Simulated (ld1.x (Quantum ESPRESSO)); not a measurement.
# Logarithmic derivatives: Fe, PAW

- Element: iron
- Generator: ld1.x (Quantum ESPRESSO) 7.5
- Type: PAW
- Functional: PBEsol
- Relativity: fully relativistic
- Frozen core: [Ne]
- Valence charge: 16
- Reference configuration: 3s2 3p6 3d6 4s2 4p0
- Partial waves: 3s (bound): rcut 1.10, rcutus 1.40 bohr; 4s (bound): rcut 1.10, rcutus 1.40 bohr; 3p (bound): rcut 1.20, rcutus 1.60 bohr; 4p (bound, empty): rcut 1.20, rcutus 1.60 bohr; 3d (bound): rcut 0.70, rcutus 0.80 bohr; 3d channel at 1.6 Ry: rcut 0.70, rcutus 0.80 bohr
- Local potential: all-electron potential smoothed inside 1.54 bohr (lloc = -1)
- Core correction: Bessel-smoothed model core, default radius (core density twice the valence density)
- Augmentation charge: BESSEL, radius 0.50 bohr

Open shells are filled in proportion to 2j + 1 (rel_dist='average').

The phase is arctan(r·u′/u) with u = r·R(r), unwrapped; energies in Ry, scanned from -9 to 5 Ry. A pole is an energy at which the radial function vanishes at the test radius. The pseudo phase is shifted by a multiple of π to meet the all-electron one at the reference energy, and phase errors are pseudo minus all-electron; the curves can meet again beyond the range given. Levels narrower than the energy grid can be missing from the lists of poles.

| channel | radius (bohr) | reference energy (Ry) | poles, all-electron | poles, pseudo | unbroken range about the reference energy with phases within 0.05 rad | phase error 1 Ry above the reference energy (rad) |
| --- | --- | --- | --- | --- | --- | --- |
| s | 1.75 | -0.39 | -6.68 | -6.69, 4.58 | -7.1 to 0.8 | -0.025 |
| p1/2 | 1.75 | -0.10 | -4.16 | -4.16 | below 2.3 | -0.002 |
| p3/2 | 1.75 | -0.09 | -4.03 | -4.03 | below 2.3 | -0.002 |
| d3/2 | 1.75 | -0.56 | 0.16 | 0.16 | the whole range | -0.000 |
| d5/2 | 1.75 | -0.55 | 0.17 | 0.17 | the whole range | -0.000 |

The ghost test of this file was not conclusive.

Phases in the d3/2 channel:

| E (Ry) | all-electron | pseudo |
| --- | --- | --- |
| -9.00 | 1.382 | 1.382 |
| -8.76 | 1.379 | 1.379 |
| -8.52 | 1.376 | 1.376 |
| -8.28 | 1.373 | 1.373 |
| -8.04 | 1.371 | 1.371 |
| -7.80 | 1.367 | 1.367 |
| -7.56 | 1.364 | 1.364 |
| -7.32 | 1.361 | 1.361 |
| -7.08 | 1.357 | 1.357 |
| -6.84 | 1.353 | 1.353 |
| -6.60 | 1.349 | 1.349 |
| -6.36 | 1.345 | 1.345 |
| -6.12 | 1.340 | 1.340 |
| -5.88 | 1.335 | 1.335 |
| -5.64 | 1.330 | 1.330 |
| -5.40 | 1.325 | 1.325 |
| -5.16 | 1.319 | 1.319 |
| -4.92 | 1.312 | 1.312 |
| -4.68 | 1.305 | 1.305 |
| -4.44 | 1.297 | 1.297 |
| -4.20 | 1.288 | 1.288 |
| -3.96 | 1.278 | 1.278 |
| -3.72 | 1.268 | 1.268 |
| -3.48 | 1.255 | 1.255 |
| -3.24 | 1.241 | 1.241 |
| -3.00 | 1.224 | 1.224 |
| -2.76 | 1.204 | 1.204 |
| -2.52 | 1.179 | 1.179 |
| -2.28 | 1.148 | 1.148 |
| -2.04 | 1.106 | 1.106 |
| -1.80 | 1.048 | 1.048 |
| -1.56 | 0.961 | 0.961 |
| -1.32 | 0.811 | 0.811 |
| -1.08 | 0.515 | 0.515 |
| -0.84 | -0.109 | -0.110 |
| -0.60 | -0.856 | -0.856 |
| -0.36 | -1.256 | -1.256 |
| -0.12 | -1.448 | -1.448 |
| 0.12 | -1.558 | -1.558 |
| 0.36 | -1.631 | -1.631 |
| 0.60 | -1.685 | -1.685 |
| 0.84 | -1.728 | -1.728 |
| 1.08 | -1.765 | -1.765 |
| 1.32 | -1.799 | -1.799 |
| 1.56 | -1.833 | -1.833 |
| 1.80 | -1.866 | -1.866 |
| 2.04 | -1.901 | -1.901 |
| 2.28 | -1.938 | -1.938 |
| 2.52 | -1.980 | -1.980 |
| 2.76 | -2.028 | -2.028 |
| 3.00 | -2.085 | -2.085 |
| 3.24 | -2.153 | -2.153 |
| 3.48 | -2.237 | -2.237 |
| 3.72 | -2.344 | -2.344 |
| 3.96 | -2.482 | -2.481 |
| 4.20 | -2.659 | -2.658 |
| 4.44 | -2.881 | -2.880 |
| 4.68 | -3.140 | -3.138 |
| 4.92 | -3.408 | -3.406 |

Cost: the calculation behind this took 1.5 s of wall time on one thread (processor not recorded).
